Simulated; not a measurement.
Results of a calculation; reference values are marked as such.
Isoelectronic series with 65 electrons, each ion in its NIST ground configuration. Level of theory: scalar-relativistic Kohn-Sham, PBE, spin-unpolarised, spherical densities, finite nucleus; Fermi nuclear charge, rms radius of each element as measured or else 0.836 A^(1/3) + 0.57 fm (a radial shooting solver on a logarithmic mesh with Libxc functionals). Total energies (hartree) and orbital eigenvalues (hartree):

Bi18+: configuration [Kr] 4d10 4f14 5s2 5p3; E (hartree) -21408.9158; 5p -16.34905; 5s -18.99384
Ra23+: configuration [Kr] 4d10 4f14 5s2 5p3; E (hartree) -24756.4792; 5p -23.54979; 5s -27.06546
Np28+: configuration [Kr] 4d10 4f14 5s2 5p3; E (hartree) -28418.2994; 5p -31.90703; 5s -36.50948
Cf33+: configuration [Kr] 4d10 4f14 5s2 5p3; E (hartree) -32416.4327; 5p -41.42916; 5s -47.39651
Lr38+: configuration [Kr] 4d10 4f14 5s2 5p3; E (hartree) -36779.3912; 5p -52.13206; 5s -59.82459

Time and hardware: 5 timed runs behind this took 0.15 to 0.16 s of wall time each (median 0.15 s), on one thread (processor not recorded).
